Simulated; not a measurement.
Results of a calculation; reference values are marked as such.
Problem. The mean radii <r> (bohr) of the occupied orbitals of an atom or ion are listed with their occupations. Code: a radial shooting solver on a logarithmic mesh with Libxc functionals. Model: Dirac Kohn-Sham, LB94 model potential, spin-unpolarised, spherical densities, finite nucleus; Fermi nuclear charge, rms radius of each element as measured or else 0.836 A^(1/3) + 0.57 fm.

orbital  occ.      <r>
1s1/2       2  0.01219
2s1/2       2  0.05023
2p1/2       2  0.04014
2p3/2       4  0.05139
3s1/2       2   0.1312
3p1/2       2   0.1226
3p3/2       4   0.1426
3d3/2       4   0.1224
3d5/2       6   0.1282
4s1/2       2   0.2830
4p1/2       2   0.2797
4p3/2       4   0.3176
4d3/2       4   0.3109
4d5/2       6   0.3216
4f5/2       6   0.3028
4f7/2       8   0.3079
5s1/2       2   0.5585
5p1/2       2   0.5705
5p3/2       4   0.6362
5d3/2       4   0.6682
5d5/2       2   0.6860

Name the element and its charge. Open shells, if any, fill j = l - 1/2 first.

Solution. Z = 99, einsteinium, charge +25: Es25+ in [Xe] 4f14 5d6. The 1s radius gives Z: for a bare nucleus <r> = (2 gamma + 1)/(2Z) with gamma = sqrt(1 - (Z/c)^2), 0.01203 bohr for Z = 99, and screening makes it slightly larger (0.01219 here). The occupations add up to 74, and the charge is Z minus that.

The calculation behind this took 0.2 s of wall time on one thread (processor not recorded).
